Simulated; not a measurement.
Species: Ag40+. Configuration: [He] 2s2 2p3. Calculated with a radial shooting solver on a logarithmic mesh with Libxc functionals: scalar-relativistic Kohn-Sham, exchange-only LDA, spin-unpolarised, spherical densities, finite nucleus; Fermi nuclear charge, rms radius 4.5454 fm.

Local quantities along the radius. ELF = 1/(1 + alpha^2) is the electron localisation function; alpha = (tau - tau_W)/tau_unif compares the Pauli kinetic energy density with that of the uniform gas; -r V(r) is the screened charge that the Kohn-Sham potential presents (atomic units). tau is taken from the large components.

r (bohr)	ELF	alpha	-r V(r)
0.00165	1.000	0.01061	46.81
0.001845	1.000	0.01073	46.79
0.002048	1.000	0.01089	46.77
0.00229	1.000	0.01112	46.74
0.002541	1.000	0.01139	46.71
0.002842	1.000	0.01175	46.68
0.003154	1.000	0.01216	46.64
0.003528	1.000	0.01271	46.60
0.003914	1.000	0.01332	46.55
0.004378	1.000	0.01413	46.50
0.004858	1.000	0.01503	46.44
0.005434	1.000	0.01622	46.38
0.006029	1.000	0.01758	46.31
0.006744	1.000	0.01937	46.23
0.007483	1.000	0.02144	46.14
0.00837	0.999	0.02423	46.05
0.009287	0.999	0.02753	45.95
0.01039	0.999	0.03211	45.83
0.01153	0.999	0.03765	45.71
0.01289	0.998	0.04560	45.57
0.01431	0.997	0.05558	45.44
0.016	0.995	0.07045	45.28
0.01775	0.992	0.08993	45.12
0.01986	0.986	0.1202	44.94
0.02204	0.975	0.1617	44.76
0.02465	0.950	0.2290	44.56
0.02735	0.905	0.3243	44.36
0.03059	0.812	0.4815	44.14
0.03394	0.671	0.7005	43.92
0.03796	0.483	1.034	43.69
0.04212	0.331	1.422	43.46
0.04712	0.231	1.826	43.20
0.05228	0.196	2.029	42.97
0.05848	0.211	1.936	42.72
0.06489	0.276	1.620	42.48
0.07258	0.404	1.214	42.24
0.08053	0.552	0.9008	42.01
0.09007	0.692	0.6664	41.78
0.09995	0.781	0.5297	41.57
0.1118	0.835	0.4437	41.36
0.124	0.860	0.4032	41.18
0.1387	0.867	0.3910	41.01
0.154	0.859	0.4059	40.87
0.1722	0.829	0.4536	40.73
0.1911	0.775	0.5384	40.62
0.2137	0.671	0.6995	40.52
0.2371	0.519	0.9634	40.43
0.2652	0.311	1.489	40.34
0.2943	0.143	2.445	40.26
0.3292	0.044	4.649	40.19
0.3653	0.011	9.440	40.13
0.4086	0.002	23.10	40.09
0.4533	0.000	60.76	40.05
0.5071	0.000	202.4	40.03

On this mesh the ELF has minima near r = 0.052 bohr, which separate the shells, and maxima near 0.14 (0.87).

Self-consistent cycle (total energy in hartree, residual of the potential): 1: -3476.678039, 5e+01; 2: -3478.398654, 3e+01; 3: -3479.782112, 1e-01; 4: -3479.786572, 5e-02; 5: -3479.786095, 5e-04; 6: -3479.786100, 7e-06; 7: -3479.786100, 2e-06; 8: -3479.786100, 1e-06; 9: -3479.786100, 6e-07; 10: -3479.786100, 3e-07; 11: -3479.786100, 2e-08; 12: -3479.786100, 4e-11.

The calculation behind this took 0.06 s of wall time on one thread of Arm Neoverse N1. The host was shared, so the time is rough.
